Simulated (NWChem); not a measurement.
|  | SMILES | formula | geometry optimised at |
|---|---|---|---|
| A | [SH][Cr](=[O])([F])=[O] | CrHSO2F | PBE0/def2-SVP |
| B | O[Si](O)(F)[SeH] | SiH3SeO2F | B3LYP/6-31G* (spherical d) |
| C | [F][Cd][I] | CdIF | PBE0/def2-SVP |
| D | [F][In]([SiH3])[F] | InSiH3F2 | PBE0/def2-SVP |

Rank by dipole moment, lowest first, as NWChem gives it at PBE/def2-SVP; def2 core potentials past Kr. Flexible species stand in one conformer each, which need not be the lowest.

C (0.94 D), B (1.46 D), A (1.95 D), D (4.31 D)
